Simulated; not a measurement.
## What each rung costs, and what it gives

Saddle point of CH₅ClOSi, singlet (CH₅ClOSi ([CH3][SiH]([OH])[Cl]) → CH₃ClSi ([CH2][SiH][Cl]) + H₂O (still joined by a long Si–O bond); bonds formed: O2–H4; bonds broken: C3–H4; bonds weakened to dative contacts: Si1–O2), PBE0-D4/def2-TZVP structure:

```json
{"atom": "Si1", "x (Å)": "-0.1336", "y (Å)": "0.5476", "z (Å)": "0.5297"}
{"atom": "O2", "x (Å)": "1.3419", "y (Å)": "-0.6256", "z (Å)": "0.2467"}
{"atom": "C3", "x (Å)": "-0.7724", "y (Å)": "0.2418", "z (Å)": "-1.0558"}
{"atom": "H4", "x (Å)": "0.8404", "y (Å)": "-0.7351", "z (Å)": "-0.6642"}
{"atom": "H5", "x (Å)": "0.6003", "y (Å)": "1.7666", "z (Å)": "0.9185"}
{"atom": "Cl6", "x (Å)": "-0.8832", "y (Å)": "-0.3451", "z (Å)": "2.2322"}
{"atom": "H7", "x (Å)": "1.3706", "y (Å)": "-1.4494", "z (Å)": "0.7546"}
{"atom": "H8", "x (Å)": "-0.7671", "y (Å)": "1.0531", "z (Å)": "-1.7784"}
{"atom": "H9", "x (Å)": "-1.5970", "y (Å)": "-0.4539", "z (Å)": "-1.1834"}
```

Barriers are electronic and count from the start structure reached by relaxing down the imaginary mode.

Program: an electronic-structure code. Basis: as named in each row. Cores are frozen in the correlated methods. B3LYP uses VWN-RPA correlation. Extrapolation: Hartree–Fock as exp(−7.88 √X), correlation as X^−2.97.

Times are rough, for one single point on 4 threads of a shared host (Arm Neoverse V2).

The estimate by CCSD(T) at an estimated basis limit (MP2 extrapolated from triple and quadruple zeta, plus CCSD(T) − MP2 in triple zeta) is 78.11 kcal/mol.

```csv
method,basis,time (s),barrier (kcal/mol),method less estimate
HF,STO-3G,under 1,114.32,36.21
PBE-D4,STO-3G,under 1,77.89,-0.22
SPW92,def2-SVP,under 1,64.54,-13.57
B3LYP-D4,6-31G,under 1,70.37,-7.73
PBE-D4,def2-SVP,under 1,68.18,-9.93
PBE0-D4,def2-SVP,under 1,73.44,-4.67
SPW92,def2-TZVPP,under 1,66.97,-11.13
PBE-D4,def2-TZVPP,2,70.41,-7.69
BLYP-D4,def2-TZVPP,2,72.75,-5.36
CCSD(T),def2-SVP,2,78.08,-0.03
B3LYP-D4,def2-TZVPP,2,76.77,-1.34
BHLYP-D4,def2-TZVPP,2,82.49,4.38
PBE0-D4,def2-TZVPP,2,75.55,-2.56
CAM-B3LYP-D4,def2-TZVPP,2,78.80,0.69
r2SCAN-D4,def2-TZVPP,4,75.83,-2.28
r2SCAN0-D4,def2-TZVPP,4,78.68,0.57
wB97M-V,def2-SVP,4,74.09,-4.02
RPA on PBE,def2-TZVPP,4,77.50,-0.61
B2PLYP,def2-TZVPP,4,77.88,-0.23
PBE-QIDH,def2-TZVPP,4,78.95,0.84
wB97X-V,def2-TZVPP,6,79.37,1.26
wB97M-V,def2-TZVPP,6,76.65,-1.46
B97M-V,def2-TZVPP,7,77.68,-0.43
MP2,def2-QZVPP,14,77.74,-0.37
CCSD(T),def2-TZVPP,58,78.26,0.15
```

All methods are single points on the PBE0-D4 structures.

T1 diagnostic: at most 0.013.

Labels in which every atom is bracketed show which atoms are joined, not bond orders.
